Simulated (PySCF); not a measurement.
## How the method moves the HOMO and LUMO of `C=CC(=O)OCC`

C5H8O2.
Geometry (PBE0-D3(BJ)/def2-SVP, Å), atoms numbered from 1 in this order:
```
atom  x, y, z in Å
C1     3.270    0.331   -0.058
C2     1.997    0.694   -0.222
C3     0.898   -0.241    0.124
O4     1.040   -1.354    0.564
O5    -0.296    0.311   -0.118
C6    -1.432   -0.499    0.168
C7    -2.670    0.289   -0.173
H8     4.095    1.001   -0.306
H9     3.504   -0.663    0.335
H10    1.709    1.674   -0.611
H11   -1.361   -1.433   -0.414
H12   -1.406   -0.791    1.231
H13   -3.569   -0.306    0.039
H14   -2.721    1.215    0.419
H15   -2.680    0.563   -1.239
```

Basis pcSseg-1 throughout (PySCF), one geometry. Geometry: PBE0-D3(BJ)/def2-SVP, one conformer, isolated molecule.

Q: How do the orbital energies, the gap and the dipole change with the method?

A: 
```
   method                    kind  HOMO (eV)  LUMO (eV)  gap (eV)  μ (D)  SCF cycles
     OPBE                     GGA      -6.25      -2.16      4.09   1.65          18
      PBE                     GGA      -6.32      -2.26      4.06   1.67          17
      LDA                     LDA      -6.56      -2.51      4.05   1.71          17
     PBE0           global hybrid      -8.04      -1.31      6.73   1.68          14
 mPW1PW91           global hybrid      -8.08      -1.33      6.75   1.68          14
BHandHLYP           global hybrid      -9.22      -0.20      9.02   1.70          14
CAM-B3LYP  range-separated hybrid      -9.51      -0.13      9.39   1.67          14
  LC-wPBE  range-separated hybrid     -10.87       1.03     11.89   1.65          14
```

The HOMO spans 4.62 eV, from OPBE down to LC-wPBE, and the gap runs from 4.05 eV (LDA) to 11.89 eV (LC-wPBE). Over the methods OPBE (0 %), PBE (0 %), LDA (0 %), PBE0 (25 %), mPW1PW91 (25 %), BHandHLYP (50 %), a straight line through the gap against the share of exact exchange rises by 1.01 eV for each 10 % (correlation coefficient 0.999). The dipole ranges from 1.65 D (OPBE) to 1.71 D (LDA). This basis has no diffuse functions.

The vertical ΔSCF ionisation energy at PBE0/def2-SVPD is 10.22 eV; −ε(HOMO) comes closest to it with LC-wPBE (10.87 eV).

Cost: 9 timed runs behind this (inputs of 15 atoms) needed 13 s to 3.1 min of wall time each (median 22 s), on one thread (processor not recorded). Of these: PBE0/pcSseg-1 NMR shielding, 13 s; BHandHLYP/pcSseg-1 NMR shielding, 16 s; LDA/pcSseg-1 NMR shielding, 21 s; OPBE/pcSseg-1 NMR shielding, 27 s; LC-wPBE/pcSseg-1 NMR shielding, 30 s; TDDFT PBE0/def2-SVPD, 3.1 min. Each time covers all that its run computed.
